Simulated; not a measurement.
Reactions of `NC(=S)[SeH]`.

Isolated molecules relaxed with PBE0-D4/def2-TZVP; ΔE leaves out vibrations. CCSD(T)/CBS is the MP2 limit (def2-TZVPP, def2-QZVPP) plus CCSD(T) − MP2 in def2-TZVPP, frozen cores. This one scheme is used for every species, atoms too. DFT in def2-TZVPP. Open shells (•) are unrestricted, without spin–orbit coupling. Spin–orbit coupling would lower the free atoms: a little for C, S; clearly for Se. For Ge, Se outer-core shells are correlated without core-valence functions, so the limit isn't a true one: a few kJ/mol of doubt a bond, and 10 to 20 or more in all where bonds break to atoms. Scalar relativity is left out up to krypton. Each species was taken in one conformer, which may not be the lowest.

| reaction | CCSD(T)/CBS(def2) (kcal/mol) |
| --- | --- |
| `NC(=S)[SeH]` + CH₄ → `CC(=S)[SeH]` + NH₃ | ? |
| `NC(=S)[SeH]` + H₂O → `OC(=S)[SeH]` + NH₃ | 5.9 |
| `NC(=S)[SeH]` + NH₃ → `NC(N)=S` + H₂Se | -5.3 |
| `NC(=S)[SeH]` + `CCO` → `CC(O)C(N)=S` + H₂Se | ? |
| `NC(=S)[SeH]` → C• + 3 H• + N• + S• + Se• | 558.8 |
| `NC(=S)[SeH]` + `O=[CH][GeH2][SiH3]` → `O=[CH][GeH2][SeH]` + `NC([SiH3])=S` | -16.3 |

Problem. Fill in the missing values. (Best estimate.)

Solution. Computed: `NC(=S)[SeH]` + CH₄ → `CC(=S)[SeH]` + NH₃: +6.7 kcal/mol; `NC(=S)[SeH]` + `CCO` → `CC(O)C(N)=S` + H₂Se: -7.9 kcal/mol.

Largest T1 diagnostic: 0.018, for `NC([SiH3])=S`.

Wall-clock times of runs on species here (3 to 13 atoms): PBE0-D4/def2-TZVPP single point (13 runs), 0.2 to 4.3 s each on 2 to 4 threads, plus one NVIDIA H100 GPU for one of the runs; PBE0-D4/def2-TZVP vibrational analysis (9 runs), 0.8 s to 2.5 min each on 2 threads. They ran on various AMD EPYC and Arm Neoverse processors (where recorded). Some hosts and some GPUs were shared, and the program was a development build.
